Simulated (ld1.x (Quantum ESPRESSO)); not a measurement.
## Xe (Z = 54): ultrasoft pseudisation with LDA (PZ), fully relativistic reference atom.

The input file (ld1.x (Quantum ESPRESSO) 7.5):

```
&input
   title='Xe', zed=54., rel=2, dft='PZ', iswitch=3,
   config='[Kr] 4d10 5s2 5p4', rel_dist='average',
   nld=5, rlderiv=1.90, eminld=-8.0, emaxld=5.0, deld=0.04
 /
 &inputp
   pseudotype=3, tm=.true., lloc=-2, rcloc=1.50,
   nlcc=.true., new_core_ps=.true., rcore=0.75,
   file_pseudopw='Xe.UPF', file_wfcaegen='ae.wfc', file_wfcncgen='nc.wfc', file_beta='beta', file_chi='chi', file_wfcusgen='us.wfc'
 /
6
5S  1  0   2.00   0.00  1.65  1.75  0.0
5S  1  0   0.00  -2.05  1.65  1.75  0.0
5P  2  1   4.00   0.00  1.35  1.45  0.0
5P  2  1   0.00  -1.35  1.35  1.45  0.0
4D  3  2  10.00   0.00  0.90  1.20  0.0
4D  3  2   0.00  -4.70  0.90  1.20  0.0
 &test
   configts(1)='4d10 5s2 5p4'
 /
```

Command:

```bash
ld1.x < Xe.in > Xe.out
```

Resulting log (shortened: banner, matrices, multipoles, cross overlaps and the repeated all-electron block are left out):

```
[... start of the log left out ...]
     Wfc 4D LC norm =  0.99951318 SC norm =  0.00048634 missing  0.00000048

      Wfc   5S  rcut= 1.667  Using Troullier-Martins method
      Wfc-us  5S rcutus= 1.752  Estimated cut-off energy=    15.16 Ry

      Wfc   5S  rcut= 1.667  Using Troullier-Martins method
      Wfc-us  5S rcutus= 1.752  Estimated cut-off energy=    16.58 Ry

      Wfc   5P  rcut= 1.365  Using Troullier-Martins method
      Wfc-us  5P rcutus= 1.435  Estimated cut-off energy=    33.70 Ry

      Wfc   5P  rcut= 1.365  Using Troullier-Martins method
      Wfc-us  5P rcutus= 1.435  Estimated cut-off energy=    33.10 Ry

      Wfc   5P  rcut= 1.365  Using Troullier-Martins method
      Wfc-us  5P rcutus= 1.435  Estimated cut-off energy=    34.42 Ry

      Wfc   5P  rcut= 1.365  Using Troullier-Martins method
      Wfc-us  5P rcutus= 1.435  Estimated cut-off energy=    33.67 Ry

      Wfc   4D  rcut= 0.892  Using Troullier-Martins method
      Wfc-us  4D rcutus= 1.204  Estimated cut-off energy=    82.00 Ry

      Wfc   4D  rcut= 0.892  Using Troullier-Martins method
      Wfc-us  4D rcutus= 1.204  Estimated cut-off energy=    81.86 Ry

      Wfc   4D  rcut= 0.892  Using Troullier-Martins method
      Wfc-us  4D rcutus= 1.204  Estimated cut-off energy=    91.32 Ry
      l=   2 integral=    0.000002572 r(ikk)     1.605629599

 %%%%%%%%%%%%%%%%%%%%%%%%%%%%%%%%%%%%%%%%%%%%%%%%%%%%%%%%%%%%%%%%%%%%%%%%%%%%%%
     Error in routine compute_chi (1):
     chi too large beyond r_c
 %%%%%%%%%%%%%%%%%%%%%%%%%%%%%%%%%%%%%%%%%%%%%%%%%%%%%%%%%%%%%%%%%%%%%%%%%%%%%%

     stopping ...
```

The run stopped because the function χ = (ε − T − V_loc)φ does not vanish beyond the cutoff radius.

The run took about 0.12 s on one core of a shared server CPU.
